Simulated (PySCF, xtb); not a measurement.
Ga(Me)3(NH3) (C3H12GaN), SMILES N.[CH3][Ga]([CH3])[CH3] (of its parts, which are bonded in the computed structure), neutral, multiplicity 1.

GFN2-xTB (xtb) at its own geometry gives an orbital gap of 6.25 eV and a dipole moment of 5.04 D.

Coordinates come from a B3LYP-D3(BJ)/def2-SVP optimisation. The isomer is the one that the SMILES or the coordinates give; other isomers of the formula were not compared.

Question: What does CAM-B3LYP/def2-TZVP (PySCF) give? (Estimate from the structure and the level; the computed values follow.)

Answer: gap 8.79 eV (levels -8.07 and 0.71 eV), dipole 4.48 D.
